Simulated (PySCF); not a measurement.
Calculation: PBE-D3(BJ)/def2-TZVP // B3LYP-D3(BJ)/def2-SVP in PySCF. Gas-phase values, no solvent. One relaxed conformer stands for a flexible species; it need not be the lowest. Excitations are Tamm–Dancoff values on a coarser integration grid. The basis has no diffuse functions, so Rydberg states are missing or too high.

Reference species: [B(Cl)3(NH3)] (neutral, multiplicity 1).

```yaml
T1 excitation (TDA): 5.50 eV
HOMO–LUMO gap: 5.52 eV
S1 oscillator strength: 0.000
```

Changed species: [B(Cl)3(pyridine)] (adduct with pyridine; the reference has adduct with NH3).

Q: Give the shifts of the T1 excitation (TDA), HOMO–LUMO gap and S1 oscillator strength.

A: the T1 excitation (TDA) drops by 2.68 eV, to 2.82 eV; the HOMO–LUMO gap falls by 2.69 eV, to 2.83 eV; the S1 oscillator strength is nearly the same.
